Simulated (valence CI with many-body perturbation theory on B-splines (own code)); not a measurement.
The numbers below are computed, except where a source is named.
## Bk⁸³⁺: what the settings do

Level of theory: relativistic CI+MBPT: four valence electrons over a frozen Dirac-Fock core [Ne], a basis of 6 s, 6 p, 5 d, 3 f, 1 g functions for each j, with the one-electron correlation potential Σ1, the two-electron term Σ2, the three-electron term Σ3, Breit, model QED; selected CI, second order for the rest, scaled by the run's own slope (own B-spline code, finite nucleus).

No measured spectrum was set against this ion. As an estimate, large intervals hold to a few tenths of a per cent, small ones and those within an open d or f shell to about a per cent.

The reference run has the lowest level (3s^2 3p1/2^2) J=0 and an ionisation energy of 13093.4 eV. Its largest variational space holds 9998 state functions.

Levels are named by their leading jj configuration (3d3/2^4 stands for four electrons in 3d with j = 3/2), which in mixed levels can hold well under half, so a name can repeat and another be missing.

Changed runs:
A. size limit of the variational space 10000 → 1500
B. hole-hole ladder in Σ2 on → off; box radius (bohr) 1.0034 → 1.44
C. correlating orbitals by l 3 3 3 2 1 → 4 4 3 0 0; scale of Σ2 1 → 0
D. logarithmic knot step 0.27 → 1.1 (bad on purpose)

Excitation energies of the reference run in cm⁻¹, and shifts in cm⁻¹:

```csv
Level,Reference,A,B,C,D
(3s^2 3p1/2 3p3/2) J=1,10929000,-9.3,-219,-3110,+2683
(3s^2 3p1/2 3p3/2) J=2,11025600,-22,-178,-2165,+2675
(3s 3p1/2^2 3p3/2) J=2,13098400,-26,-124,-1776,-5452
(3s 3p1/2^2 3p3/2) J=1,13354300,-25,-148,+884,-3486
(3s^2 3p1/2 3d3/2) J=2,13432700,-25,-549,+1538,+1850
(3s^2 3p1/2 3d3/2) J=1,14023400,-32,-412,+10004,-163
(3s 3p1/2^2 3d3/2) J=1,15657700,-10,-478,+3567,-6280
(3s 3p1/2^2 3d3/2) J=2,15747800,-24,-475,+4391,-6296
(3s^2 3p1/2 3d5/2) J=2,15946600,-31,-551,+4489,+1912
(3s^2 3p1/2 3d5/2) J=3,15974900,-16,-553,+4362,+1982
(3s 3p1/2^2 3d5/2) J=3,18120400,-10,-487,+6035,-6299
(3s 3p1/2^2 3d5/2) J=2,18287100,-25,-478,+7250,-6331
Ionisation energy (eV),13093.4,0,-0.068,-0.6,+0.26
```

Timing: 5 timed runs behind this took 7.8 to 13 s of wall time each (median 9.6 s), on one thread of Arm Neoverse V2. The hosts were shared, so the times are rough.
